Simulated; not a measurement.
The numbers below are computed, except where a source is named.
Ionisation of the plutonium ion Pu27+, [Kr] 4d10 4f14 5s2 5p5, to Pu28+, [Kr] 4d10 4f14 5s2 5p4, under several functionals. Dirac Kohn-Sham, spin-unpolarised, spherical densities, point nucleus; open shells fill j = l - 1/2 first; a radial shooting solver on a logarithmic mesh with Libxc functionals.

| functional | E(Pu27+) (hartree) | Exc (hartree) | IE (eV) | -e(HOMO) (eV) | <r> HOMO (bohr) | IE error (eV) |
|---|---|---|---|---|---|---|
| AM05 | -29383.7774 | -455.9025 | 843.74 | 826.85 | 0.6721 | -6.3 |
| OLYP | -29406.7782 | -479.2219 | 844.58 | 827.80 | 0.6715 | -5.4 |
| Wu-Cohen GGA | -29396.0952 | -468.3263 | 843.86 | 826.93 | 0.6724 | -6.1 |
| PBEsol | -29390.6690 | -462.8509 | 843.63 | 826.73 | 0.6724 | -6.4 |
| exchange-only PBE | -29393.5080 | -465.7331 | 841.85 | 824.92 | 0.6732 | -8.2 |
| SOGGA | -29390.0483 | -462.2282 | 843.44 | 826.55 | 0.6724 | -6.6 |

NIST Atomic Spectra Database: 850 eV (theoretical). Closest: OLYP. The Delta-SCF values span 2.73 eV, the total energies 23.00 hartree. The highest occupied level is 5p3/2. Spin polarisation and multiplet splitting are left out, so open shells lie too high by an amount that depends on their filling.

Beside tabulated values, note that spin-unpolarised runs miss the spin-polarisation part of the exchange energy of open shells.

Run times: 12 timed runs behind this needed 0.19 to 0.2 s of wall time each (median 0.2 s), on one thread of Arm Neoverse N1. The hosts were shared with other jobs.
